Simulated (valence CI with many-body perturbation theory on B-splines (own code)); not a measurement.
# E1 line list for Th IX

Method: configuration interaction combined with many-body perturbation theory (CI+MBPT): four valence electrons over a frozen Dirac-Fock core [Xe] 4f14 5d10, a basis of 8 s, 8 p, 9 d, 9 f, 6 g, 3 h, 2 i functions for each j, with the one-electron correlation potential Σ1 (screened to all orders), the two-electron term Σ2, the three-electron term Σ3, Breit, model QED; selected single and double excitations, second order for the rest, scaled by the run's own slope (own B-spline code, finite nucleus).

No measured levels were compared; by estimate levels hold to about 250 cm⁻¹ or 0.2 % of their energy and the worst to 1 %, as in measured heavy ions of charge 2 to 7; those with d or f electrons hold less well. Core correlation moves these levels by up to 16000 cm⁻¹, and in measured spectra 5 to 20 % of such shifts remained as error; rates that hang on mixing are uncertain with them.

Lines 101 to 150 of 216 in falling wavelength, among levels below 411820 cm⁻¹, chosen from the strongest by gf and those to the six lowest levels. Wavelengths and rates use the calculated energies, so an error of 500 cm⁻¹ moves a line at 59.46 nm by 0.3 % and its rate by three times that or more. Electric multipoles are in the length gauge, E1 and E2 with the static RPA response of the core. Weak lines are less certain than strong ones. Lines between different terms over intervals too small for the method are left out, as are lines whose strength nearly cancels. Where a level lies close to another of its J and parity, the split of strength between their lines is uncertain. The highest levels of a list are the least certain.

Levels are named by their leading jj configuration (3d3/2^4 stands for four electrons in 3d with j = 3/2), which in mixed levels can hold well under half, so a name can repeat and another be missing. Letters in brackets count levels of one name in rising energy.

| λ vac (nm) | Upper | Lower | A (s⁻¹) | S (a.u.) with core polarisation | S without |
| --- | --- | --- | --- | --- | --- |
| 59.46 | (6s 6p1/2^2 6p3/2) J=1 | (6s^2 6p1/2 6p3/2) J=1 | 4.23e+08 | 1.32e-01 | 1.88e-01 |
| 58.65 | (6s 6p1/2 6p3/2^2) J=2 [b] | (6s^2 6p3/2^2) J=2 | 8.87e+08 | 4.41e-01 | 6.52e-01 |
| 57.86 | (6s 6p1/2 6p3/2^2) J=1 [b] | (6s^2 6p3/2^2) J=2 | 7.41e+08 | 2.13e-01 | 3.16e-01 |
| 55.34 | (5f7/2 6s 6p1/2^2) J=3 | (6s^2 6p3/2^2) J=2 | 2.24e+07 | 1.31e-02 | 1.66e-02 |
| 49.80 | (6s^2 6p1/2 7s) J=1 [a] | (6s^2 6p3/2^2) J=0 | 2.40e+08 | 4.39e-02 | 5.32e-02 |
| 49.60 | (6s^2 6p3/2 6d3/2) J=2 | (5f5/2 6s^2 6p1/2) J=3 | 2.70e+07 | 8.14e-03 | 1.29e-02 |
| 49.20 | (5f5/2 6s 6p1/2 6p3/2) J=3 [a] | (5f5/2 6s^2 6p1/2) J=3 | 9.06e+07 | 3.73e-02 | 5.51e-02 |
| 49.11 | (6s^2 6p3/2 6d5/2) J=2 | (5f5/2 6s^2 6p1/2) J=3 | 1.02e+07 | 2.99e-03 | 4.73e-03 |
| 49.01 | (6s^2 6p1/2 7s) J=1 [b] | (6s^2 6p3/2^2) J=0 | 3.55e+07 | 6.18e-03 | 1.14e-02 |
| 49.01 | (6s^2 6p1/2 6d3/2) J=2 | (6s^2 6p1/2 6p3/2) J=2 | 2.07e+08 | 6.00e-02 | 7.13e-02 |
| 48.87 | (6s 6p1/2 6p3/2^2) J=2 [a] | (6s^2 6p1/2 6p3/2) J=2 | 3.98e+08 | 1.15e-01 | 1.28e-01 |
| 48.78 | (6s^2 6p3/2 6d5/2) J=4 | (5f5/2 6s^2 6p1/2) J=3 | 2.54e+06 | 1.31e-03 | 1.93e-03 |
| 48.55 | (5f7/2 6s 6p1/2 6p3/2) J=4 [a] | (5f7/2 6s^2 6p1/2) J=4 | 2.09e+08 | 1.06e-01 | 1.51e-01 |
| 48.14 | (5f7/2 6s 6p1/2 6p3/2) J=3 [a] | (5f7/2 6s^2 6p1/2) J=3 | 3.60e+08 | 1.39e-01 | 1.99e-01 |
| 48.07 | (5f5/2 6s 6p1/2 6p3/2) J=1 [a] | (6s^2 6p3/2^2) J=0 | 1.62e+05 | 2.66e-05 | 2.53e-04 |
| 47.92 | (5f5/2 6s 6p1/2 6p3/2) J=3 [b] | (5f5/2 6s^2 6p1/2) J=3 | 2.64e+08 | 1.00e-01 | 1.40e-01 |
| 47.88 | (5f5/2 6s 6p1/2 6p3/2) J=4 | (5f5/2 6s^2 6p1/2) J=3 | 7.08e+06 | 3.45e-03 | 5.07e-03 |
| 47.82 | (5f5/2 6s 6p1/2 6p3/2) J=2 [a] | (5f5/2 6s^2 6p1/2) J=3 | 1.17e+08 | 3.14e-02 | 4.24e-02 |
| 47.30 | (6s 6p1/2 6p3/2^2) J=2 [a] | (6s^2 6p1/2 6p3/2) J=1 | 6.35e+07 | 1.66e-02 | 3.38e-02 |
| 46.69 | (5f5/2 6s 6p1/2 6p3/2) J=3 [c] | (5f5/2 6s^2 6p1/2) J=2 | 8.27e+08 | 2.91e-01 | 3.93e-01 |
| 46.54 | (5f5/2 6s 6p1/2 6p3/2) J=3 [c] | (5f7/2 6s^2 6p1/2) J=3 | 2.75e+08 | 9.58e-02 | 1.42e-01 |
| 46.21 | (6s 6p1/2 6p3/2^2) J=3 | (6s^2 6p1/2 6p3/2) J=2 | 5.35e+08 | 1.82e-01 | 1.80e-01 |
| 46.21 | (5f7/2 6s 6p1/2 6p3/2) J=4 [b] | (5f7/2 6s^2 6p1/2) J=4 | 1.76e+08 | 7.70e-02 | 1.10e-01 |
| 46.10 | (6s^2 6p3/2 6d3/2) J=2 | (6s^2 6p3/2^2) J=2 | 5.33e+07 | 1.29e-02 | 1.16e-02 |
| 45.98 | (5f7/2 6s 6p1/2 6p3/2) J=3 [a] | (5f5/2 6s^2 6p1/2) J=3 | 5.70e+08 | 1.91e-01 | 2.73e-01 |
| 45.83 | (5f7/2 6s 6p1/2 6p3/2) J=4 [a] | (5f5/2 6s^2 6p1/2) J=3 | 9.67e+06 | 4.13e-03 | 6.02e-03 |
| 45.78 | (5f7/2 6s 6p1/2 6p3/2) J=2 | (5f5/2 6s^2 6p1/2) J=2 | 8.64e+08 | 2.05e-01 | 2.86e-01 |
| 45.75 | (5f5/2 6s 6p1/2 6p3/2) J=3 [a] | (6s^2 6p3/2^2) J=2 | 8.64e+08 | 2.86e-01 | 3.73e-01 |
| 45.68 | (6s^2 6p3/2 6d5/2) J=2 | (6s^2 6p3/2^2) J=2 | 6.69e+08 | 1.57e-01 | 1.45e-01 |
| 45.60 | (6s^2 6p1/2 7s) J=1 [a] | (6s^2 6p3/2^2) J=2 | 8.22e+07 | 1.15e-02 | 8.84e-03 |
| 45.55 | (5f7/2 6s 6p1/2 6p3/2) J=3 [b] | (5f7/2 6s^2 6p1/2) J=4 | 5.44e+08 | 1.78e-01 | 2.58e-01 |
| 45.23 | (6s^2 6p3/2 6d5/2) J=3 | (5f5/2 6s^2 6p1/2) J=2 | 2.46e+09 | 7.87e-01 | 1.06e+00 |
| 45.19 | (5f7/2 6s 6p1/2 6p3/2) J=3 [b] | (5f5/2 6s^2 6p1/2) J=2 | 3.37e+08 | 1.08e-01 | 1.43e-01 |
| 45.10 | (5f7/2 6s 6p1/2 6p3/2) J=4 [c] | (5f7/2 6s^2 6p1/2) J=4 | 6.82e+08 | 2.78e-01 | 3.98e-01 |
| 45.08 | (6s^2 6p3/2 6d5/2) J=3 | (5f7/2 6s^2 6p1/2) J=3 | 2.49e+08 | 7.89e-02 | 1.08e-01 |
| 44.94 | (6s^2 6p1/2 7s) J=1 [b] | (6s^2 6p3/2^2) J=2 | 4.96e+08 | 6.67e-02 | 7.75e-02 |
| 44.88 | (6s^2 6p3/2 6d5/2) J=1 | (5f5/2 6s^2 6p1/2) J=2 | 7.63e+08 | 1.02e-01 | 1.46e-01 |
| 44.87 | (5f5/2 6s 6p1/2 6p3/2) J=1 [b] | (6s^2 6p3/2^2) J=0 | 1.28e+09 | 1.71e-01 | 2.02e-01 |
| 44.76 | (5f5/2 6s 6p1/2 6p3/2) J=2 [b] | (5f5/2 6s^2 6p1/2) J=3 | 2.76e+08 | 6.12e-02 | 8.63e-02 |
| 44.65 | (5f5/2 6s 6p1/2 6p3/2) J=3 [b] | (6s^2 6p3/2^2) J=2 | 3.83e+08 | 1.18e-01 | 1.62e-01 |
| 44.61 | (5f7/2 6s 6p1/2 6p3/2) J=4 [c] | (5f7/2 6s^2 6p1/2) J=3 | 1.42e+08 | 5.60e-02 | 8.07e-02 |
| 44.56 | (5f5/2 6s 6p1/2 6p3/2) J=2 [a] | (6s^2 6p3/2^2) J=2 | 2.68e+08 | 5.85e-02 | 8.49e-02 |
| 44.51 | (5f5/2 6s 6p1/2 6p3/2) J=3 [c] | (5f5/2 6s^2 6p1/2) J=3 | 1.33e+06 | 4.06e-04 | 7.30e-04 |
| 44.46 | (6s^2 6p1/2 6d3/2) J=1 | (6s^2 6p1/2 6p3/2) J=2 | 3.74e+08 | 4.86e-02 | 7.22e-02 |
| 44.34 | (5f5/2 6s 6p1/2 6p3/2) J=2 [c] | (5f5/2 6s^2 6p1/2) J=2 | 1.02e+09 | 2.18e-01 | 3.24e-01 |
| 44.14 | (5f5/2 6s 6p1/2 6p3/2) J=1 [a] | (6s^2 6p3/2^2) J=2 | 1.09e+07 | 1.39e-03 | 8.08e-04 |
| 43.74 | (5f7/2 6s 6p1/2 6p3/2) J=4 [b] | (5f5/2 6s^2 6p1/2) J=3 | 1.11e+08 | 4.13e-02 | 5.99e-02 |
| 43.69 | (5f7/2 6s 6p1/2 6p3/2) J=2 | (5f5/2 6s^2 6p1/2) J=3 | 4.34e+08 | 8.93e-02 | 1.22e-01 |
| 43.46 | (6s^2 6p3/2 6d5/2) J=1 | (6s^2 6p3/2^2) J=0 | 8.90e+09 | 1.08e+00 | 1.41e+00 |
| 43.25 | (6s^2 6p1/2 6d5/2) J=3 | (6s^2 6p1/2 6p3/2) J=2 | 1.22e+10 | 3.40e+00 | 4.44e+00 |

Cost: the run behind this took 7.9 min of wall time on one thread of Intel Xeon at 2.3 GHz. The host was shared with other jobs.
